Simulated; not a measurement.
Someone proposes this structure and relaxes it. CoO, multiplicity 2.

```xyz
2

Co     0.0480    -0.0669    -0.7639
O     -0.0480     0.0669     0.7639
```
Charge 0, spin multiplicity 2.

Question: Describe the outcome of relaxing it with r2SCAN/def2-TZVP, unrestricted.

Answer: After 4 energy evaluations the energy has fallen by 3.87 kcal/mol and the intended bonds are there. The end point (C∞v): minimum.

Final geometry:
Distances (Å): Co1–O2 1.636.

At this level the state lies 14.2 kcal/mol above the end found at multiplicity 4. <S²> is 1.78 against 0.75 for a pure state, so the energy is that of a mixture of spin states. Bonds are judged by distance (1.2 times the sum of covalent radii, 1.32 for bridging hydrogen, 1.5 where pieces are held stiffly; atoms across a flat four-ring of two O, N, S or halogen bridges, and doubly bridged s-block atoms, are not joined).
